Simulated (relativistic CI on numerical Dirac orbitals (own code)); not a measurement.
# What each ingredient does to the levels of Ac XXIX

Base calculation: Dirac-Coulomb-Breit CI, separate exchange-only KLI orbitals for each configuration, QED by a radiative potential, unscaled Slater integrals.

CI space (outside the closed core [Kr] 4d10): 4f14 5s, 4f14 5p, 4f13 5s2, 4f14 5d, 4f12 5s 5p2, 4f13 5s 5p, 4f14 5f, 4f13 5p2, 4f12 5s2 5p, 4f14 5g, 4f12 5s 5d2, 4f13 5p 5d, 4f12 5s2 5d, 4f13 5s 5d, 4f14 6s, 4f12 5s 5p 5d. Levels of other configurations are missing.

Variants: (1) QED terms removed; (2) one mean potential for all configurations. Shifts of the energy above 4f14 5s 2S_1/2, in cm⁻¹, for the lowest level and the first level of each name with at least 55 % of one term (blank where a level changes its place among those of its configuration and J or its character, or is not in the variant):

```csv
Level,Base,Δ(1),Δ(2)
4f14 5s 2S_1/2,0,0,0
4f14 5p 2P°_1/2,501963,+5178,+27
4f13 5s2 2F°_7/2,918120,-6543,+2389
4f14 5p 2P°_3/2,968835,+4945,-594
4f13 5s2 2F°_5/2,991169,-6805,+3031
4f13 5s 5p 4G_5/2,1432807,-1578,+3290
4f14 5d 2D_3/2,1753015,+6029,-866
4f13 5s 5p 4G_11/2,1825003,-1551,+4151
4f13 5s 5p 2D_3/2,1835877,-1557,+4294
4f14 5d 2D_5/2,1837891,+7244,-128
4f13 5s 5p 4F_9/2,1847401,-1553,+4156
4f13 5s 5p 4D_1/2,1888121,-1812,+4860
4f13 5s 5p 2F_5/2,2007534,,
4f12 5s2 5p 4G°_11/2,2343013,-7950,+36748
4f13 5p2 4F°_9/2,2364875,+3732,+4304
4f13 5p2 2P°_3/2,2374567,+3545,+4446
4f13 5p2 2H°_11/2,2374915,+3562,+4183
4f13 5p2 2D°_5/2,2382626,+3576,+4350
4f13 5p2 2G°_9/2,2396611,+3496,+4434
4f13 5p2 4F°_3/2,2430093,+3451,+5073
4f13 5p2 2P°_1/2,2444276,+3280,+5185
4f13 5p2 2H°_9/2,2449383,+3301,+5121
```

At this charge energies of transitions that change n are usually good to better than 1 %, and those within a shell (Δn = 0) to a few per cent.

Ionisation energy from the two ground configurations alone: base 925.261 eV; QED terms removed 925.993 eV. The NIST ASD value (theoretical) is 950 eV. The gap of more than 2 % comes from missing correlation, or from a tabulated value that is itself an estimate.

LS names give the leading component of a level, which can be under half, so a name can repeat, a term be missing and a line seem to break the LS rules.

Time and hardware: 3 timed runs behind this took 1.4 to 2 s of wall time each, on one thread (processor not recorded).
